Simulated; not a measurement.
The numbers below are computed, except where a source is named.
Species: Gd+. Configuration: [Xe] 4f7 5d1 6s1.

Code: a radial shooting solver on a logarithmic mesh with Libxc functionals. Model: Dirac Kohn-Sham, PBE, spin-unpolarised, spherical densities, point nucleus; open shells are shared between the two j in proportion to 2j + 1; speed of light set to 102.777 atomic units (0.75 times the physical value, a model run).

Energy parts (eV):
total: -319036.05
kinetic: 380821.63
electron-nucleus: -814159.06
Hartree: 121400.78
exchange-correlation: -7099.41

Orbitals (lengths in bohr, moments of r in powers of bohr):
orbital  occ.  eigenvalue (eV)   <1/r>       <r^4>      <r^2>
1s1/2       2        -52985.17   80.89   9.284e-07  0.0005755
2s1/2       2        -9035.810   19.77   0.0001391   0.008840
2p1/2       2        -8560.533   19.67  0.00008362   0.006268
2p3/2       4        -7152.738   15.33   0.0001426   0.008483
3s1/2       2        -2014.667   6.967    0.005623    0.06065
3p1/2       2        -1814.729   6.848    0.005083    0.05624
3p3/2       4        -1523.534   5.755    0.007583    0.06922
3d3/2       4        -1204.150   5.613    0.005501    0.05524
3d5/2       6        -1148.769   5.385    0.006163    0.05878
4s1/2       2        -418.0128   2.849      0.1397     0.3096
4p1/2       2        -340.6793   2.727      0.1583     0.3249
4p3/2       4        -275.3088   2.365      0.2344     0.3954
4d3/2       4        -157.3856   2.136      0.3379     0.4550
4d5/2       6        -147.1267   2.060      0.3803     0.4825
5s1/2       2         -62.7706   1.083       4.670      1.775
5p1/2       2         -41.1515  0.9559       7.755      2.237
5p3/2       4         -32.0538  0.8286       12.71      2.850
4f5/2       3         -12.6154   1.494       3.455      1.062
4f7/2       4         -11.3800   1.459       4.096      1.136
6s1/2       1          -9.9669  0.3671       274.3      13.49
5d3/2     0.4          -8.2636  0.5118       117.2      7.825
5d5/2     0.6          -7.7373  0.4868       141.1      8.596

The highest occupied level is 5d5/2 at -7.737 eV. The density falls to 0.001 e/bohr^3 at r = 4.54 bohr.

Run time: the run behind this took 0.25 s of wall time on one thread (processor not recorded).
